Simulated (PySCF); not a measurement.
Here is a job for PySCF.
```python
from pyscf import gto, scf, dft

mol = gto.M(
    atom='''
Te   -0.000000   -0.000000   -1.300999
Te    0.000000    0.000000    3.902997
''',
    basis='def2-svp',
    ecp={'Te': 'def2-svp'},
    charge=0,
    spin=2,
    verbose=4,
)

mf = dft.UKS(mol)
mf.xc = 'b3lyp'
mf.kernel()
mf.analyze()
```

Q: What total energy does PySCF with B3LYP/def2-SVP give?

A: -536.0877 Eh

Q: Predict the HOMO energy from B3LYP/def2-SVP.

A: -6.15 eV

Q: Give the <S^2> at the level B3LYP/def2-SVP.

A: 2.003

Q: What nuclear repulsion energy does B3LYP/def2-SVP give?

A: 58.5715 Eh

Q: What is the computed number of basis functions (B3LYP/def2-SVP)?

A: 52

The Te–Te bond is stretched here to twice its relaxed length. The SCF converged on a triplet with one unpaired electron on each atom, whereas a free Te atom has two, so a broken-symmetry solution probably lies lower. The values belong to this state and not to Te₂ at its equilibrium bond length.
